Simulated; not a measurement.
Someone meant to run CCSD/STO-3G on C₅H₅ (the ring isomer with a CH₂ group and one carbon without hydrogen, parent radical [C]1=CCC=C1, not cyclopentadienyl), charge +1, singlet, geometry from GFN2-xTB (a state made from the parent by changing its charge).

The program was given this input:
Input:
```yaml
crystal:
  periodic: [false, false, false]
  atoms:
    - {symbol: C, position_ang: [0.50074537, 0.81819175, -0.32988210]}
    - {symbol: C, position_ang: [-0.70586189, 1.17009358, -0.08873302]}
    - {symbol: C, position_ang: [-1.00965129, -0.27913191, 0.33848979]}
    - {symbol: C, position_ang: [0.26297918, -1.10749204, 0.19311027]}
    - {symbol: C, position_ang: [1.27133515, -0.33588026, -0.26240290]}
    - {symbol: H, position_ang: [-1.35970528, 2.01262902, -0.11341136]}
    - {symbol: H, position_ang: [-1.34874892, -0.27046700, 1.37881688]}
    - {symbol: H, position_ang: [-1.80242205, -0.67186881, -0.30541626]}
    - {symbol: H, position_ang: [0.29282264, -2.15544713, 0.43482971]}
    - {symbol: H, position_ang: [2.30077447, -0.50953277, -0.49831117]}
basis:
  gaussian:
    orbitals: STO-3G
total_charge: 1
magnetization: {spin_polarized: true, initial_magnetization: 2}
correlation: {method: ccsd}
```

It wrote (shortened):

```
Functional definition: HF
417 factors; integrals over basis functions are off by at most 5.6e-5 eV
mean field evaluation 1: about -5154.3651 eV, gradient 1.3e1 eV
mean field evaluation 2: about -5154.5720 eV, gradient 1.3e1 eV
mean field evaluation 4: about -5156.4214 eV, gradient 2.0e0 eV
mean field evaluation 8: about -5156.5625 eV, gradient 2.7e-1 eV
mean field evaluation 16: about -5154.3652 eV, gradient 1.3e1 eV
mean field evaluation 32: about -5154.3703 eV, gradient 9.9e-2 eV
mean field evaluation 64: about -5154.9581 eV, gradient 2.3e-3 eV
mean field -5156.56635056 eV, -189.5003181370 hartree, gradient 3.7e-6 eV, S^2 2.120441; 3 other end points of the search recorded, 0 dependent functions left out
determinant -5156.56635056 eV, -189.5003181370 hartree, with singles and doubles -5164.72028673 eV, -189.7999697641 hartree
determinant -5154.95805415 eV, -189.4412143341 hartree, with singles and doubles -5163.00972690 eV, -189.7371078501 hartree
determinant -5154.36288206 eV, -189.4193421629 hartree, with singles and doubles -5162.98704403 eV, -189.7362742699 hartree
determinant -5153.33480818 eV, -189.3815611449 hartree, with singles and doubles -5161.94143500 eV, -189.6978488465 hartree
5 core orbitals not correlated
reference -5156.56635056 eV, -189.5003181370 hartree; 13, 11 occupied and 12, 14 virtual orbitals, 417 factors
second order -6.34044401 eV of doubles, -0.00000000 eV of singles
cycle   1  -8.15343035 eV  change    5.1e-4 eV  update   1.5e-3
cycle   2  -8.15281029 eV  change    6.2e-4 eV  update   1.1e-3
cycle   3  -8.15245642 eV  change    3.5e-4 eV  update   5.6e-4
cycle   4  -8.15277001 eV  change   -3.1e-4 eV  update   3.5e-4
cycle   5  -8.15334043 eV  change   -5.7e-4 eV  update   1.2e-4
cycle   6  -8.15341785 eV  change   -7.7e-5 eV  update   5.4e-5
cycle   7  -8.15328668 eV  change    1.3e-4 eV  update   2.6e-5
cycle   8  -8.15323981 eV  change    4.7e-5 eV  update   8.6e-6
cycle   9  -8.15323571 eV  change    4.1e-6 eV  update   3.6e-6
Total energy: -5164.71958627 eV, -189.7999440229 hartree
```

### Question
Diagnose this run.

### Answer
2 unpaired electrons were typed, another state of the same parity. The run ends without an error, but with the wrong result: -189.79994 Eh against -189.88914 Eh for the correct input (55.97 kcal/mol). Signs: <S^2> 2.12 in place of 0.00. Mend: 0.
```diff
 total_charge: 1
-magnetization: {spin_polarized: true, initial_magnetization: 2}
+magnetization: {spin_polarized: false}
 correlation: {method: ccsd}
```
